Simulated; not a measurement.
All-electron atom: Sg V in [Hg] 5f14 6d(up 1.5, down 1.5) 6p(up 2.75, down 2.25) (fractional occupations, a model configuration). Method: scalar-relativistic Kohn-Sham, BLYP, spin-polarised, spherical densities, finite nucleus; Fermi nuclear charge, rms radius 5.97 fm (estimated from 0.836 A^(1/3) + 0.57 fm); computed with a radial shooting solver on a logarithmic mesh with Libxc functionals.

Unscreened Slater integrals over Kohn-Sham orbitals (eV). They are taken over the spin-up orbitals.

\begin{tabular}{lr}
integral & value \\ \hline
F0(6d,6d) & 13.193 \\
F2(6d,6d) & 7.1558 \\
F4(6d,6d) & 4.8301 \\
F0(6d,5f) & 16.260 \\
F2(6d,5f) & 5.0786 \\
F4(6d,5f) & 2.5947 \\
G1(6d,5f) & 2.0697 \\
G3(6d,5f) & 1.7594 \\
G5(6d,5f) & 1.3893 \\
F0(6d,6p) & 15.008 \\
F2(6d,6p) & 7.4463 \\
G1(6d,6p) & 8.3297 \\
G3(6d,6p) & 5.2690 \\
F0(5f,5f) & 28.848 \\
F2(5f,5f) & 14.561 \\
F4(5f,5f) & 9.6258 \\
F6(5f,5f) & 7.1173 \\
F0(5f,6p) & 21.251 \\
F2(5f,6p) & 8.8540 \\
G2(5f,6p) & 4.8309 \\
G4(5f,6p) & 3.7328 \\
F0(6p,6p) & 18.316 \\
F2(6p,6p) & 10.075 \\
\end{tabular}

Derived for the open shells (J is the average intra-shell exchange parameter used in DFT+U). 6d: Racah B = F2/49 - 5 F4/441 = 0.09127 eV, C = 35 F4/441 = 0.3833 eV, C/B = 4.20, F4/F2 = 0.675, J = (F2 + F4)/14 = 0.8561 eV. 6p: J = F2/5 = 2.015 eV.

Time and hardware: the run behind this took 0.65 s on one thread (processor not recorded).
